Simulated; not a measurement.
All-electron atom: Rn in [Rn].

Calculated with a radial shooting solver on a logarithmic mesh with Libxc functionals: scalar-relativistic Kohn-Sham, Wu-Cohen GGA, spin-polarised, spherical densities, point nucleus.

Energy parts (eV):
| part | energy |
|---|---|
| total | -640968.27 |
| kinetic | 735624.17 |
| electron-nucleus | -1608820.53 |
| Hartree | 243605.55 |
| exchange-correlation | -11377.46 |

Orbitals (lengths in bohr, moments of r in powers of bohr; <r^-3> diverges for s and p1/2; r(max) is where P^2 peaks):
| orbital | occ. | eigenvalue (eV) | <r^4> | <r^-3> | r(max) |
|---|---|---|---|---|---|
| 1s | 2 | -98645.00 | 2.777e-07 | - | 0.009116 |
| 2s | 2 | -17962.38 | 0.00003927 | - | 0.05339 |
| 2p | 6 | -15225.98 | 0.00003376 | 35870 | 0.04490 |
| 3s | 2 | -4405.101 | 0.001398 | - | 0.1507 |
| 3p | 6 | -3631.717 | 0.001599 | 8476 | 0.1519 |
| 3d | 10 | -2892.090 | 0.001228 | 995.1 | 0.1239 |
| 4s | 2 | -1049.971 | 0.02953 | - | 0.3373 |
| 4p | 6 | -796.8568 | 0.04014 | 2143 | 0.3577 |
| 4d | 10 | -519.2543 | 0.05229 | 225.4 | 0.3622 |
| 4f | 14 | -216.6836 | 0.07192 | 47.98 | 0.3207 |
| 5s | 2 | -201.6432 | 0.6191 | - | 0.7193 |
| 5p | 6 | -127.7339 | 1.057 | 447.0 | 0.8005 |
| 5d | 10 | -46.2223 | 2.820 | 34.49 | 0.9351 |
| 6s | 2 | -21.9348 | 22.94 | - | 1.644 |
| 6p | 6 | -7.7365 | 81.25 | 47.42 | 2.062 |

The highest occupied level is 6p at -7.736 eV. For comparison, the ionisation energy in NIST's Atomic Spectra Database is 10.749 eV (measured). In exact Kohn-Sham theory the highest level is minus the ionisation energy, but local and semilocal functionals leave it too shallow, through self-interaction and a potential that decays too fast; potentials with the right tail come closer. Summed over all electrons, <r^2> = 76.01 bohr^2, which gives a Langevin (diamagnetic) susceptibility term of -60.2 x 10^-6 cm^3/mol. The density falls to 0.001 e/bohr^3 at r = 4.55 bohr.

Run on one thread of a shared host, so times are rough (Arm Neoverse V2): 0.31 s of CPU time, 0.32 s wall, 14 iterations on 2728 mesh points.

Beside tabulated values, note that scalar-relativistic runs lack spin-orbit coupling.
